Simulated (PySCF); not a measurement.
Isomers of C8H11F3, mass 164.081 u with the commonest isotopes. Theory: PySCF, PBE0-D3(BJ)/def2-SVP geometry optimisation, gas phase. One conformer each, none proved a minimum here; rigid rotors.

Question: Order these by rotational constant A, largest first.
A. `[CH3:1][CH2:2][C@:3]12[CH2:4][C@:5]([C:6]([F:7])([F:8])[F:9])([CH2:10]1)[CH2:11]2` with C1–C2–C3–C4 60°
B. `[CH2:1]=[CH:2][C@H:3]([CH2:4][C:5]([F:6])([F:7])[F:8])[C:9](=[CH2:10])[CH3:11]` with C1–C2–C3–C4 -123°, C2–C3–C4–C5 68°, C2–C3–C9–C10 107°
C. `[CH2:1]=[CH:2][C:3]([F:4])([F:5])[CH2:6]/[CH:7]=[C:8](/[CH3:9])[CH2:10][F:11]` with C1–C2–C3–F4 121°, C2–C3–C6–C7 65°, C3–C6–C7–C8 -100°, C7–C8–C10–F11 6°

Answer: A (2617 MHz), B (1658 MHz), C (1554 MHz).

Question: Order these by rotational constant C, smallest first.
A. `[CH2:1]=[CH:2][C:3]([F:4])([F:5])[CH2:6]/[CH:7]=[C:8](/[CH3:9])[CH2:10][F:11]` with C1–C2–C3–F4 121°, C2–C3–C6–C7 65°, C3–C6–C7–C8 -100°, C7–C8–C10–F11 6°
B. `[CH3:1][CH2:2][C@:3]12[CH2:4][C@:5]([C:6]([F:7])([F:8])[F:9])([CH2:10]1)[CH2:11]2` with C1–C2–C3–C4 60°
C. `[CH2:1]=[CH:2][C@H:3]([CH2:4][C:5]([F:6])([F:7])[F:8])[C:9](=[CH2:10])[CH3:11]` with C1–C2–C3–C4 -123°, C2–C3–C4–C5 68°, C2–C3–C9–C10 107°

Answer: C (581.4 MHz), B (602.3 MHz), A (662.9 MHz).

Question: Order these by dipole moment, largest first.
A. `[CH2:1]=[CH:2][C@H:3]([CH2:4][C:5]([F:6])([F:7])[F:8])[C:9](=[CH2:10])[CH3:11]` with C1–C2–C3–C4 -123°, C2–C3–C4–C5 68°, C2–C3–C9–C10 107°
B. `[CH2:1]=[CH:2][C:3]([F:4])([F:5])[CH2:6]/[CH:7]=[C:8](/[CH3:9])[CH2:10][F:11]` with C1–C2–C3–F4 121°, C2–C3–C6–C7 65°, C3–C6–C7–C8 -100°, C7–C8–C10–F11 6°
C. `[CH3:1][CH2:2][C@:3]12[CH2:4][C@:5]([C:6]([F:7])([F:8])[F:9])([CH2:10]1)[CH2:11]2` with C1–C2–C3–C4 60°

Answer: B (3.63 D), C (2.78 D), A (2.12 D).

```tsv
SMILES	point group	Ia (u·Å²)	Ib (u·Å²)	Ic (u·Å²)	κ	μa (D)	μb (D)	μc (D)
C=CC(F)(F)C/C=C(/C)CF	C1	325.12	721.12	762.39	-0.91	3.47	0.42	1.00
CC[C@]12C[C@](C(F)(F)F)(C1)C2	–	193.13	821.35	839.08	-0.99	2.76	0.30	0.00
C=C[C@H](CC(F)(F)F)C(=C)C	C1	304.86	720.31	869.23	-0.78	2.09	0.33	0.19
```

Time and hardware: 3 timed runs behind this (PBE0-D3(BJ)/def2-SVP geometry optimisation; inputs of 22 atoms) took 3.4 to 7.8 min of wall time each, on 1 to 2 threads of Arm Neoverse N1 or Intel Xeon Platinum 8581C (where recorded). Some hosts were shared, so the times are rough.
